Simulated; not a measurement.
Values are calculated unless marked as measured or tabulated.
Bk3+, configuration [Rn] 5f7 7s1 (not the ground configuration). Code: a radial shooting solver on a logarithmic mesh with Libxc functionals. Model: Dirac Kohn-Sham, PBE, spin-unpolarised, spherical densities, point nucleus; open shells fill j = l - 1/2 first.

Normalised radial functions P(r) = r R(r) (large component), r in bohr:

r            5d5/2    5f5/2    5f7/2
0.0007093   0.0000   0.0000   0.0000
0.000969    0.0000   0.0000   0.0000
0.001313    0.0000   0.0000   0.0000
0.001794    0.0001   0.0000   0.0000
0.002451    0.0003   0.0000   0.0000
0.003349    0.0006   0.0000   0.0000
0.004575    0.0015   0.0000   0.0000
0.00625     0.0034   0.0000   0.0000
0.00847     0.0078   0.0001   0.0001
0.01157     0.0175   0.0004   0.0003
0.01581     0.0381   0.0011   0.0009
0.0216      0.0789   0.0032   0.0026
0.0295      0.1527   0.0087   0.0075
0.04031     0.2694   0.0228   0.0202
0.05463     0.4119   0.0547   0.0495
0.07463     0.5215   0.1219   0.1128
0.102       0.4587   0.2395   0.2257
0.1393      0.0997   0.3977   0.3811
0.1903     -0.4532   0.5230   0.5102
0.26       -0.7445   0.4763   0.4770
0.3523     -0.3392   0.1587   0.1785
0.4813      0.6033  -0.3801  -0.3464
0.6576      1.2699  -0.8647  -0.8336
0.8983      1.1487  -1.0255  -1.0125
1.227       0.6019  -0.8533  -0.8605
1.663       0.1935  -0.5451  -0.5627
2.272       0.0332  -0.2604  -0.2770
3.104       0.0026  -0.0888  -0.0983
4.241       0.0001  -0.0191  -0.0223
5.794       0.0000  -0.0021  -0.0027
7.915       0.0000  -0.0001  -0.0001

5d5/2: eigenvalue -152.17 eV, 2 radial nodes at r = 0.148, 0.398 bohr, <r> = 0.798 bohr, 90 % of the charge inside 1.16 bohr. 5f5/2: eigenvalue -38.437 eV, 1 radial node at r = 0.389 bohr, <r> = 1.11 bohr, 90 % of the charge inside 1.74 bohr. 5f7/2: eigenvalue -36.773 eV, 1 radial node at r = 0.395 bohr, <r> = 1.14 bohr, 90 % of the charge inside 1.79 bohr.

Run time: the run behind this took 0.18 s (wall time) on one thread (processor not recorded).
